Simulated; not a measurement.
A set of 12 reactions (ligand exchange), with CCSD(T)/CBS values in kJ/mol:

```
                                                                             reaction     ΔE
                  `[OH][Ti]([OH])([OH])[OH]` + H₂S → `[OH][Ti]([OH])([OH])[SH]` + H₂O   20.9
                                             `F[SiH2]Cl` + `OBS` → `F[SiH2]OBS` + HCl   -5.3
                                 `[OH][Y]([OH])[Cl]` + H–F → `[OH][Y]([OH])[F]` + HCl   12.1
                  `O[SiH2]/C=C/[SiH3]` + `N[SiH2]S` → `[SiH3]N[SiH2]S` + `C=C[SiH2]O`  -59.2
                                         `FC[SiH2]BS` + H₂Se → `SB[SiH2][SeH]` + `CF`  -89.7
    `C[O][Ti]([F])([Cl])[NH]C(C)(C)C` + H₂S → `C[O][Ti]([F])([SH])[Cl]` + `CC(C)(C)N`    0.0
                       `O=C[Te][SiH2][AlH2]` + `BN` → `B[NH][AlH2]` + `O=C[Te][SiH3]`  -49.0
                         `[OH][AlH][CH2]F` + `O[SiH3]` → `F[CH2][AlH][O][SiH3]` + H₂O  -25.1
`F[C@H]1O[Si@H]1[GeH3]` + `O[Si](F)(Cl)Cl` → `F[Si](Cl)(Cl)[O][GeH3]` + `FC1O[SiH2]1`  -23.5
                `O=C[SiH](Cl)O[SiH3]` + `N=C(F)F` → `FC(F)=N[SiH3]` + `O=C[SiH](O)Cl`   54.4
                            `C[O][GeH]([OH])[F]` + CH₃OH → `C[O][GeH]([F])[O]C` + H₂O   -2.2
                                `[CH3][GeH2][C]#N` + `BO` → `B[O][GeH2][CH3]` + `C#N`    1.3
```

Computed with an electronic-structure code on PBE0-D4/def2-TZVP structures; ΔE is electronic, products minus reactants. CBS: MP2 limit from def2 TZ/QZ plus the TZ coupled-cluster correction, frozen cores. This one scheme is used for every species. DFT in def2-TZVPP. B3LYP here is the variant with VWN-RPA as its local correlation; programs differ in this. def2 core potentials past Kr. For Ge, Se, Te, Ti, Y outer-core shells are correlated without core-valence functions, which leaves a few kJ/mol of doubt a bond. Scalar relativity is left out up to krypton. Each species was taken in one conformer, which may not be the lowest. Close contacts that the SMILES don't draw, and that count in the energies: Al···Te 2.86 Å in `O=C[Te][SiH2][AlH2]`.

Task: Give the mean, mean absolute and largest difference (level minus CCSD(T)/CBS, kJ/mol) for: PBE-D4, r2SCAN-D4, B3LYP-D4, ωB97X-V, B2PLYP, PBE, PBE0, MP2/def2-TZVPP, SCS-MP2/def2-TZVPP, CCSD/def2-TZVPP, CCSD(T)/def2-TZVPP, SCS-MP2/def2-QZVPP, HF/CBS(def2), CCSD/CBS(def2). (Estimate.)

Result: the program gave:
```
             level  mean  mean absolute  largest
            PBE-D4   4.1           10.0     24.6
         r2SCAN-D4   1.2            5.3    -13.3
          B3LYP-D4  -0.9            3.6     -8.9
           ωB97X-V   0.6            4.6     11.6
            B2PLYP  -1.8            5.3    -14.9
               PBE   4.4           12.5    -22.0
              PBE0   3.4            8.7    -20.0
    MP2/def2-TZVPP  -1.9            3.3     -8.3
SCS-MP2/def2-TZVPP  -2.5            4.2    -15.7
   CCSD/def2-TZVPP   0.2            3.8     11.1
CCSD(T)/def2-TZVPP   0.2            2.1      4.4
SCS-MP2/def2-QZVPP  -2.9            3.9    -14.9
      HF/CBS(def2)  -5.4           12.8    -44.3
    CCSD/CBS(def2)   0.0            2.0     -6.7
```

The largest T1 diagnostic in the set is 0.025, for `[OH][Ti]([OH])([OH])[SH]` (customary mark 0.02).

CCSD(T)/CBS is a level of theory with its own doubt, and the functionals carry their triple-zeta basis error, so these figures describe this set and don't rank the functionals.

Wall times of runs on species here (2 to 23 atoms): PBE-D4/def2-TZVPP single point (44 runs), 0.2 to 13 s each on 2 to 4 threads, plus one NVIDIA H100 GPU for 4 of the runs; B3LYP-D4/def2-TZVPP single point (44 runs), 0.25 to 19 s each on 2 to 4 threads, plus one NVIDIA H100 GPU for 4 of the runs; wB97X-V/def2-TZVPP single point (44 runs), 0.4 to 36 s each on 2 to 4 threads, plus one NVIDIA H100 GPU for 4 of the runs; CCSD(T)/def2-QZVPP single point (12 runs), 0.75 to 87 s each on 2 to 3 threads, plus one NVIDIA H100 GPU for 2 of the runs; PBE0-D4/def2-TZVP relaxation (44 runs), 0.6 s to 4 min each on 2 to 4 threads, plus one NVIDIA H100 GPU for 5 of the runs; PBE0-D4/def2-TZVP vibrational analysis (34 runs), 0.8 s to 5.1 min each on 2 to 4 threads, plus one NVIDIA H100 GPU for one of the runs. They ran on various AMD EPYC, Arm Neoverse and Intel Xeon processors (where recorded). Some hosts and some GPUs were shared, so the times are rough. The program was a development build.
